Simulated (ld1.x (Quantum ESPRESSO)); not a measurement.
## Sm PAW: all-electron and pseudo phase curves

samarium, PAW, made with ld1.x (Quantum ESPRESSO) 7.5 (Wu–Cohen, scalar-relativistic). Core [Kr] 4d10, reference 4f6 5s2 5p6 5d0 6s2 6p0. Waves: 5s (bound): rcut 2.25, rcutus 2.60 bohr; 6s (bound): rcut 2.25, rcutus 2.60 bohr; 5p (bound): rcut 2.65, rcutus 2.85 bohr; 6p (bound, empty): rcut 2.65, rcutus 2.85 bohr; 5d (bound, empty): rcut 2.60, rcutus 3.45 bohr; 5d channel at 0.35 Ry: rcut 2.60, rcutus 3.45 bohr; 4f (bound): rcut 0.90, rcutus 1.05 bohr; 4f channel at 0.9 Ry: rcut 0.90, rcutus 1.05 bohr. Local part: all-electron potential smoothed inside 1.65 bohr (lloc = -2). Core correction: Bessel-smoothed model core inside 0.90 bohr. Augmentation charge: BESSEL, radius 0.85 bohr.

The phase is arctan(r·u′/u) with u = r·R(r), unwrapped; energies in Ry, scanned from -5 to 5 Ry. A pole is an energy at which the radial function vanishes at the test radius. The pseudo phase is shifted by a multiple of π to meet the all-electron one at the reference energy, and phase errors are pseudo minus all-electron; the curves can meet again beyond the range given. Levels narrower than the energy grid can be missing from the lists of poles. Where the grid stepped over a known ghost or core level, its pole and its step of π were put in at the level’s energy.

```json
{"channel": "s", "radius (bohr)": "3.73", "reference energy (Ry)": "-0.26", "poles, all-electron": "-3.17, 0.92", "poles, pseudo": "-3.17, 0.91, 4.42", "unbroken range about the reference energy with phases within 0.05 rad": "below 2.5", "phase error 1 Ry above the reference energy (rad)": "-0.000"}
{"channel": "p", "radius (bohr)": "3.73", "reference energy (Ry)": "-0.09", "poles, all-electron": "-1.68, 1.76", "poles, pseudo": "-1.68, 1.73", "unbroken range about the reference energy with phases within 0.05 rad": "below 3.5", "phase error 1 Ry above the reference energy (rad)": "-0.003"}
{"channel": "d", "radius (bohr)": "3.73", "reference energy (Ry)": "-0.12", "poles, all-electron": "0.23, 3.35", "poles, pseudo": "-0.71, 0.23, 3.95", "unbroken range about the reference energy with phases within 0.05 rad": "-0.7 to 1.3", "phase error 1 Ry above the reference energy (rad)": "+0.003"}
{"channel": "f", "radius (bohr)": "3.73", "reference energy (Ry)": "-0.18", "poles, all-electron": "-0.17, 2.17", "poles, pseudo": "-0.17, 2.17", "unbroken range about the reference energy with phases within 0.05 rad": "the whole range", "phase error 1 Ry above the reference energy (rad)": "-0.000"}
```

Note: ghost state, extra bound levels that the all-electron valence spectrum of the same l lacks: d at -9.7 eV (p not tested). A true bound ghost makes a file unfit for plane-wave use. Its overlap operator is not positive definite in a basis up to 400 Ry (lowest eigenvalue p -0.13), so the file is unfit for use: the generalised eigenproblem breaks down once the basis is large enough, and its test numbers describe a broken file.

Phases in the f channel:

| E (Ry) | all-electron | pseudo |
| --- | --- | --- |
| -5.00 | 1.456 | 1.456 |
| -4.48 | 1.450 | 1.450 |
| -3.96 | 1.443 | 1.443 |
| -3.44 | 1.434 | 1.434 |
| -2.92 | 1.424 | 1.424 |
| -2.40 | 1.411 | 1.411 |
| -1.88 | 1.395 | 1.395 |
| -1.36 | 1.371 | 1.371 |
| -0.84 | 1.335 | 1.335 |
| -0.32 | 1.240 | 1.240 |
| 0.20 | -1.950 | -1.950 |
| 0.72 | -2.396 | -2.396 |
| 1.24 | -4.137 | -4.137 |
| 1.76 | -4.594 | -4.594 |
| 2.28 | -4.737 | -4.737 |
| 2.80 | -4.853 | -4.853 |
| 3.32 | -5.098 | -5.097 |
| 3.84 | -6.915 | -6.905 |
| 4.36 | -7.634 | -7.632 |
| 4.88 | -7.764 | -7.763 |

The calculation behind this took 2.2 s of wall time on one thread (processor not recorded).
